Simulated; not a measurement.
Reactions of C2H7NTe (`CNC[TeH]`).

Computed with an electronic-structure code on PBE0-D4/def2-TZVP structures; ΔE is electronic, products minus reactants. CCSD(T)/CBS is the MP2 limit (def2-TZVPP, def2-QZVPP) plus CCSD(T) − MP2 in def2-TZVPP, frozen cores. This one scheme is used for every species. DFT in def2-TZVPP. def2 core potentials past Kr. For Br, Ge, I, Sn, Te outer-core shells are correlated without core-valence functions, which leaves a few kJ/mol of doubt a bond. Scalar relativity is left out up to krypton. One conformer a species, not always the lowest.

```csv
reaction,CCSD(T)/CBS(def2) (kcal/mol)
`CNC[TeH]` + disilane → `[SiH3][SiH2][TeH]` + dimethylamine,-23.0
`CNC[TeH]` + H₂ → dimethylamine + H₂Te,-12.0
`CNC[TeH]` + `CC=N` → `C/C=N\C[TeH]` + CH₃NH₂,-1.3
`CNC[TeH]` + `O[SiH]([SiH3])Cl` → `CO[SiH]([SiH3])Cl` + `NC[TeH]`,6.5
`CNC[TeH]` + `COC=S` → `COC(=S)[TeH]` + dimethylamine,?
`CNC[TeH]` + `CSB(C)N` → `CB(N)[TeH]` + `CNCSC`,?
`CNC[TeH]` + HI → `[TeH]CI` + CH₃NH₂,-4.2
`CNC[TeH]` + `[CH3][GeH3]` → `[GeH3][CH2][TeH]` + dimethylamine,?
`CNC[TeH]` + H–F → `CNCF` + H₂Te,4.0
`CNC[TeH]` + `[OH][SnH]([OH])[Br]` → `C[O][SnH]([OH])[Br]` + `NC[TeH]`,8.0
```

Q: Fill in the missing values. (Estimate.)

A: The calculation gave: `CNC[TeH]` + `COC=S` → `COC(=S)[TeH]` + dimethylamine: -2.2 kcal/mol; `CNC[TeH]` + `CSB(C)N` → `CB(N)[TeH]` + `CNCSC`: +3.1 kcal/mol; `CNC[TeH]` + `[CH3][GeH3]` → `[GeH3][CH2][TeH]` + dimethylamine: +0.6 kcal/mol.

Largest T1 diagnostic: 0.017, for `COC=S`.

Wall times of runs on species here (2 to 12 atoms): CCSD(T)/def2-QZVPP single point (4 runs), 0.15 to 3 s each on 2 threads; PBE0-D4/def2-TZVP vibrational analysis (18 runs), 0.15 s to 3.2 min each on 2 to 4 threads, plus one NVIDIA H100 GPU for one of the runs. They ran on various AMD EPYC, Arm Neoverse and Intel Xeon processors (where recorded). Some hosts and some GPUs were shared, and the program was a development build.
